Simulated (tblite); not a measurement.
Record of a relaxation.

Compound: C5H5N2 (doublet state).
SMILES with atom numbers: `[CH2:1]=[CH:2][n:3]1[cH:4][c:5][n:6][cH:7]1` (hydrogens: H8, H9 on C1; H10 on C2; H11 on C4; H12 on C7)
Bond orders are those of one Lewis drawing.

Computed with GFN2-xTB (tblite), gas phase: L-BFGS steps from a force-field or distance-geometry start until the largest atomic force falls under 0.01 eV/Å. 14 of its 30 geometries are shown.

Step 0: E = -515.8204 eV, largest atomic force 3.477 eV/Å
```
atom  x, y, z in Å  |  force x, y, z in eV/Å
C1     -1.894    0.527   -0.394    0.086   0.088  -0.140
C2     -1.073   -0.060    0.460    0.885  -0.092  -0.083
N3      0.334   -0.153    0.180   -3.302  -0.005   1.088
C4      0.929    0.330   -0.928    2.156   0.198  -1.113
C5      2.267    0.020   -0.776   -1.081  -0.370   1.021
N6      2.439   -0.622    0.383   -0.214  -0.058   0.264
C7      1.248   -0.725    0.975    1.756  -0.204  -0.265
H8     -2.951    0.608   -0.183    0.280   0.050  -0.231
H9     -1.462    0.933   -1.306   -0.665  -0.021   0.251
H10    -1.437   -0.488    1.396    0.497   0.065  -0.287
H11     0.520    0.837   -1.772   -0.382  -0.007   0.161
H12     1.081   -1.207    1.939   -0.016   0.357  -0.665
```

Step 2: E = -516.0010 eV, largest atomic force 0.463 eV/Å
```
atom  x, y, z in Å  |  force x, y, z in eV/Å
C1     -1.891    0.527   -0.393   -0.154   0.094  -0.091
C2     -1.068   -0.059    0.457    0.173  -0.057   0.074
N3      0.296   -0.154    0.195    0.116   0.054  -0.143
C4      0.957    0.332   -0.943   -0.113  -0.078   0.152
C5      2.252    0.013   -0.758    0.107  -0.157   0.245
N6      2.439   -0.627    0.394    0.203  -0.162   0.288
C7      1.271   -0.727    0.968   -0.138   0.040  -0.077
H8     -2.945    0.609   -0.189    0.117   0.034  -0.139
H9     -1.479    0.933   -1.302   -0.457   0.076   0.003
H10    -1.424   -0.486    1.389    0.308  -0.016  -0.069
H11     0.512    0.837   -1.769   -0.195   0.005   0.076
H12     1.082   -1.198    1.923    0.034   0.166  -0.321
```

Step 4: E = -516.0302 eV, largest atomic force 0.422 eV/Å
```
atom  x, y, z in Å  |  force x, y, z in eV/Å
C1     -1.892    0.528   -0.390   -0.175   0.126  -0.169
C2     -1.066   -0.057    0.453    0.397  -0.110   0.090
N3      0.300   -0.152    0.190   -0.167   0.057  -0.072
C4      0.956    0.329   -0.938    0.261  -0.007  -0.090
C5      2.256    0.002   -0.740    0.065  -0.006  -0.010
N6      2.449   -0.637    0.414   -0.068   0.057  -0.085
C7      1.268   -0.724    0.961    0.041  -0.032   0.055
H8     -2.940    0.612   -0.198   -0.154   0.003   0.027
H9     -1.510    0.939   -1.304   -0.230   0.114  -0.138
H10    -1.402   -0.488    1.385    0.184  -0.049   0.038
H11     0.499    0.836   -1.762   -0.022  -0.083   0.179
H12     1.083   -1.188    1.903   -0.131  -0.069   0.175
```

Step 7: E = -516.0564 eV, largest atomic force 0.330 eV/Å
```
atom  x, y, z in Å  |  force x, y, z in eV/Å
C1     -1.900    0.532   -0.392   -0.021  -0.019   0.024
C2     -1.048   -0.053    0.442   -0.283   0.109  -0.131
N3      0.307   -0.148    0.177    0.219  -0.062   0.040
C4      0.980    0.324   -0.941   -0.011   0.002   0.009
C5      2.273   -0.007   -0.730    0.121   0.051  -0.127
N6      2.450   -0.643    0.426    0.021  -0.006  -0.024
C7      1.265   -0.724    0.962   -0.063  -0.043   0.132
H8     -2.953    0.613   -0.200    0.014  -0.086   0.164
H9     -1.569    0.960   -1.322   -0.047   0.002   0.024
H10    -1.357   -0.495    1.384    0.078   0.053  -0.118
H11     0.484    0.828   -1.738    0.077   0.030  -0.085
H12     1.067   -1.186    1.906   -0.105  -0.031   0.093
```

Step 9: E = -516.0633 eV, largest atomic force 0.177 eV/Å
```
atom  x, y, z in Å  |  force x, y, z in eV/Å
C1     -1.906    0.534   -0.394   -0.028  -0.005  -0.001
C2     -1.048   -0.048    0.433    0.031   0.019  -0.062
N3      0.314   -0.149    0.175   -0.034   0.019  -0.013
C4      0.990    0.323   -0.943   -0.029   0.002   0.017
C5      2.285   -0.007   -0.733   -0.048  -0.026   0.064
N6      2.449   -0.644    0.427    0.068  -0.039   0.041
C7      1.264   -0.727    0.968   -0.009  -0.004   0.018
H8     -2.958    0.608   -0.190    0.016  -0.081   0.157
H9     -1.590    0.966   -1.327   -0.021  -0.008   0.032
H10    -1.339   -0.494    1.378   -0.022   0.060  -0.102
H11     0.485    0.826   -1.735    0.104   0.027  -0.092
H12     1.055   -1.188    1.914   -0.027   0.036  -0.059
```

Step 11: E = -516.0691 eV, largest atomic force 0.245 eV/Å
```
atom  x, y, z in Å  |  force x, y, z in eV/Å
C1     -1.913    0.535   -0.396    0.000   0.002  -0.008
C2     -1.047   -0.043    0.421    0.233  -0.062   0.045
N3      0.318   -0.149    0.173   -0.142   0.075  -0.079
C4      0.994    0.322   -0.943    0.069   0.010  -0.035
C5      2.289   -0.010   -0.729   -0.077  -0.050   0.108
N6      2.451   -0.647    0.431   -0.006  -0.013   0.039
C7      1.265   -0.728    0.971   -0.029   0.021  -0.052
H8     -2.960    0.597   -0.168   -0.024  -0.046   0.096
H9     -1.606    0.970   -1.328   -0.044   0.025  -0.035
H10    -1.329   -0.488    1.365   -0.106  -0.003   0.038
H11     0.496    0.828   -1.741    0.109  -0.012  -0.017
H12     1.043   -1.188    1.917    0.018   0.051  -0.100
```

Step 13: E = -516.0755 eV, largest atomic force 0.178 eV/Å
```
atom  x, y, z in Å  |  force x, y, z in eV/Å
C1     -1.922    0.535   -0.396    0.037  -0.013   0.030
C2     -1.039   -0.038    0.408    0.010  -0.039   0.093
N3      0.321   -0.145    0.166   -0.018   0.046  -0.073
C4      1.003    0.322   -0.945    0.132   0.003  -0.048
C5      2.294   -0.016   -0.719    0.066  -0.010  -0.014
N6      2.453   -0.654    0.442   -0.073   0.020   0.007
C7      1.262   -0.727    0.971   -0.086   0.026  -0.050
H8     -2.963    0.579   -0.134    0.035  -0.009  -0.002
H9     -1.633    0.978   -1.332   -0.078   0.017  -0.018
H10    -1.321   -0.481    1.350   -0.114  -0.054   0.126
H11     0.517    0.829   -1.750    0.082  -0.010  -0.009
H12     1.029   -1.183    1.914    0.008   0.022  -0.041
```

Step 16: E = -516.0820 eV, largest atomic force 0.117 eV/Å
```
atom  x, y, z in Å  |  force x, y, z in eV/Å
C1     -1.926    0.534   -0.392   -0.019  -0.008   0.043
C2     -1.033   -0.036    0.404   -0.114   0.025   0.005
N3      0.323   -0.136    0.152    0.049  -0.027   0.025
C4      1.025    0.323   -0.953   -0.030   0.014  -0.021
C5      2.309   -0.024   -0.711    0.083   0.010  -0.041
N6      2.448   -0.659    0.453    0.024  -0.001  -0.014
C7      1.250   -0.723    0.965    0.008  -0.005   0.017
H8     -2.960    0.560   -0.101    0.001   0.026  -0.058
H9     -1.670    0.986   -1.335   -0.032  -0.033   0.062
H10    -1.325   -0.479    1.347    0.024  -0.015   0.010
H11     0.549    0.829   -1.762    0.055   0.017  -0.049
H12     1.014   -1.176    1.906   -0.049  -0.003   0.021
```

Step 18: E = -516.0832 eV, largest atomic force 0.076 eV/Å
```
atom  x, y, z in Å  |  force x, y, z in eV/Å
C1     -1.929    0.534   -0.390   -0.028  -0.002   0.024
C2     -1.036   -0.036    0.404    0.050  -0.008   0.002
N3      0.324   -0.136    0.149   -0.021   0.000   0.005
C4      1.029    0.324   -0.955   -0.026   0.006  -0.007
C5      2.314   -0.025   -0.711   -0.033  -0.004   0.023
N6      2.447   -0.659    0.454    0.027  -0.007  -0.002
C7      1.249   -0.722    0.965    0.034  -0.003   0.003
H8     -2.961    0.559   -0.098   -0.064   0.026  -0.031
H9     -1.678    0.986   -1.333    0.003  -0.016   0.024
H10    -1.325   -0.480    1.348    0.033  -0.006  -0.004
H11     0.558    0.830   -1.767    0.051   0.003  -0.022
H12     1.008   -1.175    1.907   -0.025   0.011  -0.014
```

Step 20: E = -516.0842 eV, largest atomic force 0.075 eV/Å
```
atom  x, y, z in Å  |  force x, y, z in eV/Å
C1     -1.933    0.533   -0.385   -0.010  -0.002   0.002
C2     -1.035   -0.035    0.404    0.072  -0.020   0.007
N3      0.325   -0.135    0.148   -0.041   0.020  -0.016
C4      1.032    0.324   -0.956   -0.003   0.007  -0.012
C5      2.317   -0.026   -0.710   -0.036  -0.011   0.030
N6      2.449   -0.660    0.455   -0.015   0.001   0.007
C7      1.250   -0.722    0.965   -0.006   0.006  -0.014
H8     -2.966    0.559   -0.097   -0.051   0.008   0.005
H9     -1.687    0.985   -1.329    0.029   0.002  -0.011
H10    -1.321   -0.481    1.348    0.025  -0.011   0.014
H11     0.570    0.832   -1.774    0.027  -0.012   0.016
H12     1.000   -1.173    1.905    0.009   0.012  -0.025
```

Step 22: E = -516.0845 eV, largest atomic force 0.032 eV/Å
```
atom  x, y, z in Å  |  force x, y, z in eV/Å
C1     -1.935    0.532   -0.383   -0.005  -0.003  -0.004
C2     -1.034   -0.035    0.405   -0.020   0.000  -0.002
N3      0.325   -0.134    0.146   -0.005   0.009  -0.009
C4      1.033    0.324   -0.957    0.005   0.001  -0.002
C5      2.317   -0.026   -0.709    0.008  -0.003  -0.002
N6      2.449   -0.661    0.456   -0.020   0.002   0.006
C7      1.249   -0.721    0.964   -0.026   0.006  -0.006
H8     -2.970    0.559   -0.097    0.001  -0.003   0.010
H9     -1.688    0.984   -1.327    0.027  -0.003   0.001
H10    -1.318   -0.482    1.349    0.030  -0.008   0.008
H11     0.576    0.832   -1.776    0.000  -0.001   0.002
H12     0.998   -1.172    1.903    0.005   0.001  -0.002
```

Step 25: E = -516.0848 eV, largest atomic force 0.019 eV/Å
```
atom  x, y, z in Å  |  force x, y, z in eV/Å
C1     -1.937    0.532   -0.382    0.003  -0.002   0.001
C2     -1.035   -0.036    0.405   -0.016   0.005  -0.002
N3      0.323   -0.132    0.144    0.009  -0.004  -0.001
C4      1.034    0.324   -0.958   -0.002   0.003  -0.003
C5      2.317   -0.027   -0.708    0.005   0.001  -0.003
N6      2.447   -0.661    0.457    0.001  -0.003   0.002
C7      1.246   -0.720    0.962   -0.002   0.000   0.006
H8     -2.972    0.559   -0.096    0.017  -0.002  -0.002
H9     -1.685    0.983   -1.325    0.002  -0.005   0.010
H10    -1.313   -0.484    1.351    0.009   0.000  -0.003
H11     0.579    0.833   -1.778   -0.011   0.009  -0.013
H12     0.997   -1.171    1.902   -0.014  -0.002   0.008
```

Step 27: E = -516.0848 eV, largest atomic force 0.014 eV/Å
```
atom  x, y, z in Å  |  force x, y, z in eV/Å
C1     -1.937    0.532   -0.382    0.006  -0.001   0.002
C2     -1.036   -0.036    0.405    0.013  -0.003   0.003
N3      0.323   -0.132    0.144   -0.001   0.000  -0.002
C4      1.035    0.324   -0.958   -0.002   0.002  -0.004
C5      2.317   -0.027   -0.708   -0.005   0.000   0.002
N6      2.447   -0.661    0.457   -0.001   0.000   0.000
C7      1.246   -0.720    0.962    0.001   0.000   0.001
H8     -2.972    0.559   -0.095    0.003  -0.001   0.000
H9     -1.685    0.983   -1.325    0.001   0.000   0.000
H10    -1.312   -0.484    1.351   -0.001  -0.001   0.001
H11     0.580    0.833   -1.779   -0.004   0.002  -0.001
H12     0.996   -1.171    1.903   -0.011   0.003   0.000
```

Step 29: E = -516.0848 eV, largest atomic force 0.009 eV/Å
```
atom  x, y, z in Å  |  force x, y, z in eV/Å
C1     -1.937    0.531   -0.382    0.003   0.000   0.000
C2     -1.035   -0.036    0.405    0.008  -0.003   0.002
N3      0.324   -0.132    0.143   -0.002   0.001   0.000
C4      1.034    0.325   -0.959    0.000  -0.001   0.001
C5      2.317   -0.027   -0.708   -0.003   0.000   0.000
N6      2.446   -0.661    0.458   -0.001   0.002  -0.002
C7      1.245   -0.720    0.963    0.000   0.000  -0.003
H8     -2.972    0.559   -0.095   -0.003  -0.001   0.002
H9     -1.685    0.983   -1.325    0.003   0.001  -0.004
H10    -1.311   -0.484    1.351   -0.001  -0.001   0.003
H11     0.579    0.834   -1.779    0.002  -0.003   0.006
H12     0.994   -1.171    1.903   -0.006   0.004  -0.006
```

**Question.** Summarise the path.

**Answer.** The energy falls by 0.2645 eV from step 0 to step 29; nine tenths of that is first reached at step 8. It never rises by more than 0.2 meV. The largest force goes from 3.477 to 0.009 eV/Å. Among the bonds C2–N3 changes most, from 1.438 to 1.387 Å; the atoms move by 0.105 Å rms after alignment.

**Question.** Follow the three bonds and two angles with the largest change from start to end.

**Answer.** 
```
step  E above end (eV)  largest force (eV/Å)  C2–N3 (Å)  N3–C4 (Å)  N6–C7 (Å)  C5–C4–H11 (°)  N3–C4–H11 (°)
   0            0.2645                 3.477      1.438      1.346      1.334          124.4          130.8
   1            0.1097                 1.049      1.376      1.409      1.305          128.2          126.2
   3            0.0656                 0.402      1.398      1.394      1.307          128.7          126.6
   4            0.0547                 0.422      1.395      1.390      1.305          129.6          125.9
   5            0.0464                 0.288      1.389      1.389      1.303          130.4          125.1
   6            0.0360                 0.282      1.384      1.389      1.304          131.7          123.7
   8            0.0240                 0.196      1.387      1.389      1.305          133.2          121.9
   9            0.0215                 0.177      1.390      1.389      1.305          133.2          121.9
  10            0.0190                 0.174      1.392      1.388      1.306          133.0          122.0
  11            0.0158                 0.245      1.392      1.387      1.306          132.8          122.3
  13            0.0094                 0.178      1.385      1.385      1.305          132.7          122.7
  14            0.0067                 0.159      1.382      1.385      1.305          132.8          122.6
  15            0.0043                 0.193      1.381      1.386      1.304          132.9          122.5
  16            0.0028                 0.117      1.383      1.387      1.304          133.0          122.4
  18            0.0017                 0.076      1.387      1.388      1.305          132.7          122.5
  19            0.0011                 0.091      1.388      1.389      1.305          132.5          122.7
  20            0.0007                 0.075      1.388      1.389      1.305          132.3          123.0
  21            0.0004                 0.032      1.388      1.389      1.305          132.1          123.2
  23            0.0002                 0.041      1.387      1.389      1.304          132.1          123.3
  24            0.0001                 0.040      1.386      1.389      1.304          132.1          123.3
  25            0.0000                 0.019      1.387      1.389      1.304          132.0          123.3
  26            0.0000                 0.013      1.387      1.389      1.304          132.1          123.3
  28            0.0000                 0.015      1.387      1.389      1.304          132.1          123.3
  29            0.0000                 0.009      1.387      1.389      1.304          132.1          123.3
```

The cost below is that of the whole relaxation. Hardware: one thread, Arm Neoverse V2 (aarch64) (shared host). Cost: 0.1 s of wall time.
